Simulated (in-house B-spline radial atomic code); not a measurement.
Radial electron density of the polonium ion Po⁵⁺, [Xe] 4f14 5d10 6s1. Computed with an all-electron radial atomic-structure program (B-spline basis): scalar-relativistic (X2C) PBE, spin-polarised, spherical fractional occupations, Fermi nucleus of rms radius 5.5628 fm.

One-electron X2C: radii and densities carry no picture-change correction, so inner-shell <1/r> comes out high (for 1s by about 2 % at Z = 33, 5 % at 54, 10 % at 75, 30 % at 118) and <r> low.

Columns: r (bohr), 4πr²n(r) (electrons per bohr), bar.

```
0.000238     3.78 #
0.000296    5.056 #
0.000368    6.721 ##
0.000457    8.876 ##
0.000567    11.65 ###
0.000705    15.27 ####
0.000876    19.86 ######
 0.00109    25.71 #######
 0.00135    32.83 #########
 0.00168    41.72 ############
 0.00209    52.32 ##############
 0.00259    64.34 ##################
 0.00322    77.83 ######################
   0.004    91.83 #########################
 0.00497    105.2 #############################
 0.00618    116.2 ################################
 0.00768    122.9 ##################################
 0.00954    123.8 ##################################
  0.0119    118.8 #################################
  0.0147    110.7 ###############################
  0.0183    104.2 #############################
  0.0227    106.2 #############################
  0.0282    120.4 #################################
  0.0351    142.5 #######################################
  0.0436    158.9 ############################################
  0.0542    156.4 ###########################################
  0.0673    137.8 ######################################
  0.0836    124.9 ###################################
   0.104    135.1 #####################################
   0.129    150.6 ##########################################
    0.16    137.7 ######################################
   0.199    101.4 ############################
   0.248    86.64 ########################
   0.308    99.88 ############################
   0.382    97.66 ###########################
   0.475    66.96 ###################
    0.59    39.16 ###########
   0.733    29.55 ########
   0.911     25.4 #######
    1.13    17.72 #####
    1.41    9.249 ###
    1.75    3.874 #
    2.17    1.291 
     2.7   0.3068 
    3.35  0.04676 
    4.16  0.00366 
    5.17 0.0001195 
    6.43 1.289e-06
```

On this grid the curve has 4 maxima, near 0.00954, 0.0436, 0.129, 0.308 bohr.

The 6s up radial function P(r) = rR(r), positive near the nucleus:

```tsv
r (bohr)	P
0.000238	0.02516
0.000368	0.03351
0.000567	0.04404
0.000876	0.05729
0.00135	0.07321
0.00209	0.09134
0.00322	0.1089
0.00497	0.1205
0.00768	0.1154
0.0119	0.07793
0.0183	-0.00246
0.0282	-0.1101
0.0436	-0.1635
0.0673	-0.04244
0.104	0.1923
0.16	0.1386
0.248	-0.2654
0.382	-0.1342
0.59	0.4544
0.911	0.09504
1.41	-0.7825
2.17	-0.7312
3.35	-0.1938
5.17	-0.01072
```

The run behind this took 0.39 s (wall time) on one thread (processor not recorded).
